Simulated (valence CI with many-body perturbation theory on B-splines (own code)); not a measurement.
## Og⁷⁷⁺: calculated level list

Level of theory: valence CI with perturbative core correlation (CI+MBPT): five valence electrons over a frozen Dirac-Fock core [Kr], a basis of 7 s, 7 p, 8 d, 6 f, 4 g, 1 h functions for each j, with the one-electron correlation potential Σ1 (screened to all orders), the two-electron term Σ2, the three-electron term Σ3, Breit, model QED; selected single and double excitations, second order for the rest (own B-spline code, finite nucleus).

The last digits are not significant, and no measured levels were compared; by estimate large intervals hold to a few tenths of a per cent, small ones and those within an open d or f shell to about a per cent. The list stops below the first excitations out of the core. Only levels of the ground parity were solved; by the run's estimate the other parity begins above the list, which can be wrong where configurations are misplaced. The start configuration was taken from a lighter ion of the sequence.

Levels 1 to 10 of 10, with energies above the lowest level, (4d3/2^4 4d5/2) J=5/2. "Leading %" is the weight of the configuration and term that name the level; weights of strongly mixed levels are sums over their largest components and can fall short. In the jj column 3d3/2^4 stands for four electrons in 3d with j = 3/2. Lifetimes count E1, E2, E3, M1 and M2 decay at the calculated energies, and are blank where another channel may lead or the interval is too uncertain; long ones can be off by a factor of two.

```
No.  Configuration  Term     J  E (eV)  Leading %      g  Lifetime               Leading jj
  1            4d⁵    ²D   5/2    0.00         29  1.204              4d3/2^4 4d5/2 (100 %)
  2            4d⁵    ⁴P   5/2  193.41         27  1.301   9.71 ns   4d3/2^3 4d5/2^2 (99 %)
  3            4d⁵    ⁴G   7/2  201.51         28  1.166   23.0 ns  4d3/2^3 4d5/2^2 (100 %)
  4            4d⁵    ²H  11/2  202.88         48  1.080            4d3/2^3 4d5/2^2 (100 %)
  5            4d⁵    ⁴D   3/2  203.15         36  1.088   11.7 ns  4d3/2^3 4d5/2^2 (100 %)
  6            4d⁵    ²G   9/2  207.15         39  1.120   7.84 μs  4d3/2^3 4d5/2^2 (100 %)
  7            4d⁵    ²D   5/2  210.36         44  1.111    894 ns   4d3/2^3 4d5/2^2 (99 %)
  8            4d⁵    ²G   7/2  213.14         40  1.045    582 ns  4d3/2^3 4d5/2^2 (100 %)
  9            4d⁵    ²S   1/2  214.70         39  1.651   2.67 μs   4d3/2^3 4d5/2^2 (99 %)
 10            4d⁵    ²D   3/2  228.23         69  0.813    247 ns   4d3/2^3 4d5/2^2 (99 %)
```

The ionisation energy to 4d⁴ ³P0 of the next ion comes out as 6181.7 eV. All 10 levels together are meant to be complete up to 276.83 eV.

The calculation behind this took 1.9 min on one thread of Intel Xeon Platinum 8375C (Ice Lake). The host was shared with other jobs, which can slow a run.
